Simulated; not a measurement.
Values are calculated unless marked as measured or tabulated.
Am XXVIII, 68 electrons, occupied as [Xe] 4f14.

Code: a radial shooting solver on a logarithmic mesh with Libxc functionals. Model: scalar-relativistic Kohn-Sham, r2SCAN, spin-polarised, spherical densities, finite nucleus; meta-GGA in the generalised Kohn-Sham scheme; Fermi nuclear charge, rms radius 5.9048 fm.

Energy parts (eV):
part                       energy
total                  -818505.35
kinetic                 976174.54
electron-nucleus      -2034164.91
Hartree                 252331.07
exchange-correlation    -12846.05

Orbitals (lengths in bohr, moments of r in powers of bohr):
orbital	occ.	eigenvalue (eV)	<r^4>	<1/r>
1s	2	-126265.6	1.651e-07	130.0
2s	2	-24528.22	0.00002221	30.69
2p	6	-20281.79	0.00002089	25.17
3s	2	-6799.731	0.0007777	11.30
3p	6	-5625.133	0.0009498	9.759
3d	10	-4653.292	0.0007363	9.010
4s	2	-2280.540	0.01515	4.959
4p	6	-1893.461	0.02104	4.344
4d	10	-1519.756	0.02556	3.935
4f	14	-1132.651	0.02590	3.612
5s	2	-999.9145	0.2094	2.394
5p	6	-863.9772	0.2985	2.132
5d	0	-720.1174	0.4204	1.919
6s	0	-555.1420	1.680	1.413

The highest occupied level is 5p at -863.98 eV. The density falls to 0.001 e/bohr^3 at r = 1.47 bohr.

The run behind this took 0.26 s (wall time) on one thread (processor not recorded).
